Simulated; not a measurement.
Al II, 12 electrons, occupied as [Ne] 3s2. Method: non-relativistic Kohn-Sham, PBEsol, spin-polarised, spherical densities, point nucleus; computed with a radial shooting solver on a logarithmic mesh with Libxc functionals.

Normalised radial functions P(r) = r R(r), r in bohr:

r	1s	2s	3s
0.004343	0.3720	0.0964	0.0268
0.005521	0.4657	0.1207	0.0335
0.007075	0.5848	0.1515	0.0420
0.008995	0.7252	0.1878	0.0521
0.01143	0.8931	0.2310	0.0641
0.01465	1.0977	0.2835	0.0787
0.01863	1.3253	0.3415	0.0947
0.02368	1.5782	0.4049	0.1123
0.0301	1.8465	0.4703	0.1304
0.03858	2.1215	0.5335	0.1477
0.04904	2.3578	0.5802	0.1604
0.06234	2.5285	0.5982	0.1649
0.07989	2.5919	0.5673	0.1554
0.1016	2.5054	0.4687	0.1267
0.1291	2.2539	0.2854	0.0739
0.1641	1.8527	0.0114	-0.0043
0.2103	1.3433	-0.3503	-0.1061
0.2674	0.8519	-0.7300	-0.2090
0.3399	0.4522	-1.0648	-0.2903
0.4356	0.1857	-1.2755	-0.3175
0.5537	0.0590	-1.2884	-0.2607
0.7039	0.0132	-1.1132	-0.1123
0.8948	0.0019	-0.8143	0.1099
1.147	0.0001	-0.4835	0.3677
1.458	0.0000	-0.2333	0.5802
1.853	0.0000	-0.0867	0.6972
2.375	0.0000	-0.0222	0.6744
3.019	0.0000	-0.0039	0.5241
3.838	0.0000	-0.0004	0.3201
4.879	0.0000	0.0000	0.1497
6.252	0.0000	0.0000	0.0485
7.948	0.0000	0.0000	0.0108

1s: eigenvalue -1512.9 eV, 0 radial nodes, <r> = 0.121 bohr, 90 % of the charge inside 0.216 bohr. 2s: eigenvalue -115.74 eV, 1 radial node at r = 0.166 bohr, <r> = 0.629 bohr, 90 % of the charge inside 0.994 bohr. 3s: eigenvalue -14.749 eV, 2 radial nodes at r = 0.162, 0.801 bohr, <r> = 2.38 bohr, 90 % of the charge inside 3.59 bohr.

Timing: the run behind this took 0.1 s (wall time) on one thread (processor not recorded).
